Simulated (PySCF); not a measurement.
Identify the unknown among the candidates.

All candidates are C7H14OSi.

* 1H NMR: chemical shifts (computed TMS as zero) by class: 3.67 (2 H), 3.52 (3 H), 3.23 (2 H), 2.63 (2 H), 2.10 (3 H), 1.10 (2 H) ppm [GIAO PBE0/pcSseg-1]
* NMR, other nuclei: isotropic shieldings of nuclei other than C and H, by class: 310 (1 O), 495 (1 Si) ppm [GIAO PBE0/pcSseg-1]
* Dipole: 0.98 D [PBE0/pcSseg-1]
* 13C NMR: chemical shifts (computed TMS as zero) by class: 152.1 (1 C), 128.8 (1 C), 77.1 (1 C), 59.1 (1 C), 44.2 (1 C), 23.9 (1 C), 0.2 (1 C) ppm [GIAO PBE0/pcSseg-1]
* Rotational structure: rotational constants A, B, C: 2.032, 0.689, 0.542 GHz [GFN2-xTB]

Electronic properties: PySCF, gas phase, density fitting. Levels stand in brackets. Geometry: GFN2-xTB, one conformer, isolated molecule. NMR values are class means; diastereotopic atoms form classes of their own.

**Question.** Which candidate is it?
A. `C=C(C)[C@]1(OCC)C[SiH2]1`
B. `C=C(C)[C@@H]1COCC[SiH2]1`
C. `COCC/C(C)=C1/C[SiH2]1`
D. `CCC(=O)/C=C/[SiH](C)C`
E. `CCOC/C(C)=C1\C[SiH2]1`

**Answer.** C. It is `COCC/C(C)=C1/C[SiH2]1`. Numbering: `[CH3:1][O:2][CH2:3][CH2:4]/[C:5]([CH3:6])=[C:7]1/[CH2:8][SiH2:9]1`. Its formula, C7H14OSi, gives 2 degrees of unsaturation: 1 ring and 1 π bond in the structure found. 7 carbons fall into 7 classes; from least to most shielded: fully substituted alkene carbon [C5] (152.1 ppm), fully substituted alkene carbon [C7] (128.8 ppm), chain sp3 carbon bound to oxygen [C3] (77.1 ppm), methoxy carbon [C1] (59.1 ppm), allylic carbon [C4] (44.2 ppm), allylic carbon [C6] (23.9 ppm), ring sp3 carbon bound to silicon [C8] (0.2 ppm). Hydrogen classes from least to most shielded: 2 H on an sp3 carbon bound to oxygen, C3 (3.67 ppm, a mean of values up to 1.3 ppm apart in this geometry), 3 H on a methoxy carbon, C1 (3.52 ppm, a mean of values up to 0.9 ppm apart in this geometry), 2 H on an SiH2 silicon, Si9 (3.23 ppm), 2 H on an allylic carbon, C4 (2.63 ppm, a mean of values up to 0.8 ppm apart in this geometry), 3 H on an allylic carbon, C6 (2.10 ppm, a mean of values up to 0.6 ppm apart in this geometry), 2 H on an sp3 carbon bound to silicon, C8 (1.10 ppm). The other shieldings belong to: 310 ppm, ether oxygen [O2]; 495 ppm, SiH2 silicon [Si9]. The optimised geometry has point group C1 and is an asymmetric top.

The others, at the same levels:
- `CCOC/C(C)=C1\C[SiH2]1` fails: its computed 13C shifts are 152.8 (1 C), 131.9 (1 C), 76.9 (1 C), 66.9 (1 C), 26.3 (1 C), 18.1 (1 C), 0.2 (1 C) ppm, 1H shifts are 4.43 (2 H), 3.37 (2 H), 3.20 (2 H), 2.16 (3 H), 1.26 (3 H), 1.14 (2 H) ppm and rotational constant A is 2.304 GHz (against 2.032 GHz).
- `C=C(C)[C@@H]1COCC[SiH2]1` fails: its computed 13C shifts are 156.2 (1 C), 117.8 (1 C), 76.0 (1 C), 70.9 (1 C), 32.1 (1 C), 28.1 (1 C), 8.0 (1 C) ppm, 1H shifts are 5.99 (1 H), 5.27 (1 H), 4.57 (1 H), 4.55 (1 H), 4.36 (1 H), 4.03 (1 H), 3.79 (1 H), 3.49 (1 H), 1.84 (3 H), 1.40 (1 H), 1.18 (1 H), 0.46 (1 H) ppm and smallest rotational constant is 0.932 GHz (against 0.542 GHz).
- `C=C(C)[C@]1(OCC)C[SiH2]1` fails: its computed 13C shifts are 152.1 (1 C), 114.0 (1 C), 76.6 (1 C), 69.8 (1 C), 24.9 (1 C), 17.5 (1 C), 13.4 (1 C) ppm, 1H shifts are 5.42 (1 H), 5.36 (1 H), 4.12 (1 H), 3.04 (1 H), 3.02 (1 H), 2.82 (1 H), 1.53 (3 H), 1.35 (1 H), 1.20 (3 H), 1.06 (1 H) ppm and rotational constant A is 1.680 GHz (against 2.032 GHz).
- `CCC(=O)/C=C/[SiH](C)C` fails: it has 6 carbon classes against 7; its computed 13C shifts are 200.9 (1 C), 154.6 (1 C), 149.4 (1 C), 41.6 (1 C), 9.8 (1 C), -2.3 (2 C) ppm, 1H shifts are 7.84 (1 H), 6.76 (1 H), 4.71 (1 H), 2.46 (2 H), 1.16 (3 H), 0.24 (6 H) ppm and rotational constant A is 3.363 GHz (against 2.032 GHz).

Each candidate is one conformer, not necessarily the lowest. The conformers computed, where there is a choice (atom-mapped SMILES and torsion angles):
- `[CH3:1][O:2][CH2:3][CH2:4]/[C:5]([CH3:6])=[C:7]1/[CH2:8][SiH2:9]1`: C1–O2–C3–C4 75°, O2–C3–C4–C5 179°, C3–C4–C5–C6 -74°
- `[CH3:1][CH2:2][O:3][CH2:4]/[C:5]([CH3:6])=[C:7]1\[CH2:8][SiH2:9]1`: C1–C2–O3–C4 177°, C2–O3–C4–C5 -69°, O3–C4–C5–C6 -61°
- `[CH2:1]=[C:2]([CH3:3])[C@:4]1([O:5][CH2:6][CH3:7])[CH2:8][SiH2:9]1`: C1–C2–C4–O5 17°, C2–C4–O5–C6 74°, C4–O5–C6–C7 180°
- `[CH3:1][CH2:2][C:3](=[O:4])/[CH:5]=[CH:6]/[SiH:7]([CH3:8])[CH3:9]`: C1–C2–C3–O4 1°, C2–C3–C5–C6 180°, C5–C6–Si7–C8 -173°

The conformers of `C=C(C)[C@@H]1COCC[SiH2]1` aren't listed.

Run times: 5 timed runs behind this (PBE0/pcSseg-1 NMR shielding; inputs of 23 atoms) needed 40 s to 2.1 min of wall time each (median 1.7 min), on one thread of various Arm Neoverse and Intel Xeon processors. The hosts were shared, so the times are rough.
